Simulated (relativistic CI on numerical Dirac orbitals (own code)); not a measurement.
**Sensitivity of the levels of Fm42+ to α and to the nuclear radius**

Method of calculation: Dirac-Coulomb-Breit CI, orbitals from a KLI potential per configuration, derivatives by finite differences, unscaled Slater integrals, QED left out (own radial code, finite nucleus).

CI space (outside the closed core [Ar] 3d10 4s2): 4p6 4d10 4f12, 4p6 4d9 4f13, 4p6 4d10 4f11 5s, 4p6 4d8 4f14, 4p6 4d10 4f10 5s2, 4p6 4d10 4f11 5p, 4p5 4d10 4f13, 4p6 4d10 4f11 5d. Levels of other configurations are missing.

With x = (α/α₀)² − 1 an excitation energy changes as ω = ω₀ + qx; K = 2q/ω₀ is the relative enhancement. Terms are leading LS components, so labels can repeat. The field-shift factor is F = δν/δ⟨r²⟩ for the transition from the lowest level.

Lowest level 4p6 4d10 4f12 3H_6.

```csv
Level,ω₀ (cm⁻¹),q (cm⁻¹),F (GHz/fm²)
4p6 4d10 4f12 3F_4,14082,-1471,0.242
4p6 4d10 4f12 1D_2,67853,2952,2.81
4p6 4d10 4f12 3H_5,151419,145000,26.4
4p6 4d10 4f12 3P_0,154703,10890,7.39
4p6 4d10 4f12 1G_4,168941,145900,27.1
4p6 4d10 4f12 3F_3,173861,146600,27.3
4p6 4d10 4f12 3P_2,222012,148000,29.3
4p6 4d10 4f12 1I_6,235912,138900,28.7
4p6 4d10 4f12 3P_1,255102,148100,30.5
4p6 4d10 4f12 3H_4,317857,291900,53.6
4p6 4d10 4f12 1D_2,365894,288500,54.7
4p6 4d10 4f12 1S_0,481436,283900,58.9
4p6 4d10 4f11 5s 5I°_8,2375662,-2.5e+06,9910
4p6 4d10 4f11 5s 3I°_7,2395765,-2.491e+06,9870
4p6 4d10 4f11 5s 3G°_5,2422554,-2.5e+06,9900
4p6 4d10 4f11 5s 3F°_4,2433658,-2.495e+06,9880
4p6 4d10 4f11 5s 3H°_6,2437947,-2.497e+06,9910
4p6 4d10 4f11 5s 1H°_5,2450413,-2.489e+06,9880
4p6 4d10 4f11 5s 3P°_2,2453403,-2.496e+06,9900
4p6 4d10 4f11 5s 3D°_1,2459035,-2.495e+06,9890
4p6 4d10 4f11 5s 3D°_3,2500993,-2.489e+06,9900
4p6 4d10 4f11 5s 3D°_2,2508001,-2.485e+06,9890
4p6 4d10 4f11 5s 3F°_4,2526819,-2.482e+06,9910
```

At this charge energies of transitions that change n are usually good to better than 1 %, and those within a shell (Δn = 0) to a few per cent.

Q: Which transition from the lowest level has the largest |K|?

A: 4p6 4d10 4f11 5s 5I°_8 at 2375662 cm⁻¹, K = -2.1.
